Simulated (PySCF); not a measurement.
AlMe2(malonaldehydate), C₅H₉AlO₂.
Cartesian coordinates in Å at the PBE0-D3(BJ)/def2-SVP level; atoms count from 1:
```xyz
17
C5H9AlO2 angstrom
Al     0.6267   -0.0155    0.4412
C      0.3674   -0.0850    2.3775
H     -0.6912    0.0140    2.6697
H      0.9257    0.7145    2.8937
H      0.7315   -1.0411    2.7915
C      2.3823   -0.0048   -0.4178
H      2.3189   -0.1025   -1.5143
H      3.0149   -0.8318   -0.0524
H      2.9306    0.9291   -0.2055
O     -0.4193    1.3770   -0.2759
C     -1.4523    1.2667   -0.9968
C     -2.0281    0.0666   -1.4237
C     -1.4747   -1.1683   -1.0726
O     -0.4443   -1.3415   -0.3610
H     -1.9275    2.2145   -1.3071
H     -2.9224    0.0941   -2.0453
H     -1.9668   -2.0864   -1.4410
```

The closed-shell ground state was solved at several levels (PySCF, density fitting, gas phase, non-relativistic).

```tsv
level	basis functions	total energy (Eh)	HOMO (eV)	LUMO (eV)	gap (eV)	dipole (D)
PBE/pcSseg-1 (pcSseg-2 on Al)	207	-588.3506	-5.78	-3.14	2.64	3.35
B3LYP/pcSseg-1 (pcSseg-2 on Al)	207	-588.9386	-6.75	-2.47	4.28	3.69
CAM-B3LYP/def2-SVPD	242	-588.4525	-8.31	-1.25	7.06	3.74
```

Q: Estimate the row for PBE0/pcSseg-1 (pcSseg-2 on Al), a basis of 207 functions; the other rows only guide the guess.

A: Total energy -588.3887 Eh, HOMO -6.98 eV, LUMO -2.25 eV, gap 4.73 eV, dipole 3.64 D.

Q: Over all these levels, which gives the widest orbital gap and which the narrowest?

A: CAM-B3LYP/def2-SVPD (range-separated hybrid) has the widest, 7.06 eV, and PBE/pcSseg-1 (pcSseg-2 on Al) (GGA) the narrowest, 2.64 eV. Functional and basis both differ between the two, so the spread mixes both effects.

Q: In the pcSseg-1 (pcSseg-2 on Al) basis, how does the gap go with the fixed share of exact exchange?

A: PBE (0 %) 2.64 eV; B3LYP (20 %) 4.28 eV; PBE0 (25 %) 4.73 eV. Each rise in the share widens the gap here.

Q: How far do the dipole and the HOMO energy spread over the levels?

A: The dipole runs from 3.35 to 3.74 D (mean 3.60 D) and the HOMO from -8.31 to -5.78 eV.

One conformer stands for the species.

Wall time of the runs with 17 atoms in the input: B3LYP/pcSseg-1 Al:pcSseg-2 NMR shielding, 27 s; PBE/pcSseg-1 Al:pcSseg-2 NMR shielding, 44 s; PBE0/pcSseg-1 Al:pcSseg-2 NMR shielding, 46 s; TDDFT CAM-B3LYP/def2-SVPD, 91 s. They ran on one thread of Arm Neoverse V1. The times give a sense of scale, and aren't a controlled comparison. The hosts were shared, so the times are rough.
